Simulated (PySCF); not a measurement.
**Ionisation energy of Lr⁸¹⁺ by level of theory**

Lr⁸¹⁺ [Ar] 3d4 (5D) → Lr⁸²⁺ [Ar] 3d3 (4F), as a difference of total energies. Computed with PySCF 2.14 in an even-tempered Gaussian basis (16 s from 30 bohr⁻², ratio 2.5; 13 p from 39 bohr⁻², ratio 2.5; 7 d from 39 bohr⁻², ratio 2.5; 4 f from 140 bohr⁻², ratio 2.7; 3 g from 210 bohr⁻², ratio 2.7), with scalar relativity by spin-free X2C-1e. Correlated levels: outer shells: [Ne] frozen; virtual orbitals above 40 to 60 times the deepest correlated orbital energy dropped. The calculations carry no spin-orbit coupling.

```json
{"method": "UHF", "ionisation energy (eV)": "11298.1"}
{"method": "LDA", "ionisation energy (eV)": "11294.3"}
{"method": "PBE", "ionisation energy (eV)": "11293.3"}
{"method": "PBE0", "ionisation energy (eV)": "11295.0"}
{"method": "r2SCAN", "ionisation energy (eV)": "11293.5"}
{"method": "B3LYP", "ionisation energy (eV)": "11295.0"}
{"method": "r2SCANh", "ionisation energy (eV)": "11294.2"}
{"method": "MP2 (outer shells)", "ionisation energy (eV)": "11298.6"}
{"method": "SCS-MP2 (outer shells)", "ionisation energy (eV)": "11298.0"}
```

Spin-orbit coupling is strong in these open shells (close to jj coupling). The scalar numbers leave it out and a first-order estimate fails, so it can dominate the gap to the real levels.

Breit and QED terms and the two-electron picture change are absent.

For comparison: 11470 ± 160 eV (theoretical estimate listed by NIST; NIST Atomic Spectra Database, ionization energies).
